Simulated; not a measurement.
Reactions of C$_{3}$H$_{10}$B$_{2}$, SMILES `BB(C)CC`.

Computed with an electronic-structure code on PBE0-D4/def2-TZVP structures; ΔE is electronic, products minus reactants. CBS: MP2 limit from def2 TZ/QZ plus the TZ coupled-cluster correction, frozen cores. This one scheme is used for every species. DFT in def2-TZVPP. Open shells (•) are unrestricted, without spin–orbit coupling. Elements past krypton have def2 core potentials. For I, W outer-core shells are correlated without core-valence functions, which leaves a few kJ/mol of doubt a bond. One conformer a species, not always the lowest. Close contacts that the SMILES don't draw, and that count in the energies: I···B 2.66 Å in `BB(C)I`.

| reaction | B2PLYP (kcal/mol) | PBE0-D4 (kcal/mol) |
| --- | --- | --- |
| `BB(C)CC` → `C[B]CC`• + `[BH2]`• | 101.5 | 102.7 |
| `BB(C)CC` + H₂ → `BBCC` + CH₄ | -7.3 | -5.7 |
| `BB(C)CC` + H₂ → `BBC` + `CC` | -7.6 | -5.6 |
| `BB(C)CC` → `BB(C)C` + `[CH2]` (triplet) | 99.3 | 101.3 |
| `BB(C)CC` + `[NH]=[W](=[NH])([OH])[Cl]` → `C[O][W](=[NH])(=[NH])[Cl]` + `BBCC` | 20.2 | 21.7 |
| `BB(C)CC` + H₂O → `CCB(C)O` + BH₃ | -37.7 | -34.2 |
| `BB(C)CC` + H₂ → `CBCC` + BH₃ | -7.6 | -4.6 |
| `BB(C)CC` + `OCCO` → `BOCCO` + `CBCC` | -38.3 | -34.8 |
| `BB(C)CC` + HCl → `BB(C)CCl` + CH₄ | 0.4 | 0.9 |
| `BB(C)CC` + HI → `BB(C)I` + `CC` | -23.3 | -24.1 |

**Question.** Give the CCSD(T)/CBS values in the same order. (An estimate is asked.)

**Answer.** The calculation gave: 104.8, -5.4, -5.2, 102.0, 21.9, -35.8, -6.3, -36.8, 1.3, -23.8 kcal/mol.

Largest T1 diagnostic: 0.020, for `[NH]=[W](=[NH])([OH])[Cl]`.

Wall times of runs on species here (2 to 15 atoms): PBE0-D4/def2-TZVPP single point (22 runs), 0.05 to 11 s each on 2 to 4 threads, plus one NVIDIA H100 GPU for one of the runs; PBE0-D4/def2-TZVP vibrational analysis (18 runs), 0.15 s to 4.9 min each on 2 to 4 threads. They ran on various AMD EPYC, Arm Neoverse and Intel Xeon processors (where recorded). Some hosts and some GPUs were shared, and the program was a development build.
